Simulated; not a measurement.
`C[O][Mo](=[O])(=[O])[F]`. Total charge 0; spin multiplicity 1. Correlated methods include outer-core shells of Mo, which these sets cover unevenly. Mo takes the def2 core potential.

Z-matrix (Å, degrees):
```
C
O 1 1.410
H 1 1.093 2 111.0
H 1 1.092 2 108.6 3 -120.4
H 1 1.092 2 108.9 3 120.7
Mo 2 1.837 1 137.9 3 -5.2
O 6 1.674 2 109.4 1 -122.0
O 6 1.673 2 108.6 1 -4.4
F 6 1.849 2 110.2 1 116.6
```

Problem. Give the diagnostics of a CCSD(T)/def2-TZVPP run (frozen core, the Gaussian-basis code of the program). (An estimate is asked.)

Solution. Computed: T1 = 0.0236, largest single amplitude 0.053, largest double 0.039, (T) share of the correlation energy 5.4 %, 13 CCSD cycles. The RHF solution is stable towards an unrestricted one. T1 lies over the customary mark of 0.02 for closed shells; compounds of d metals often pass it without a breakdown.
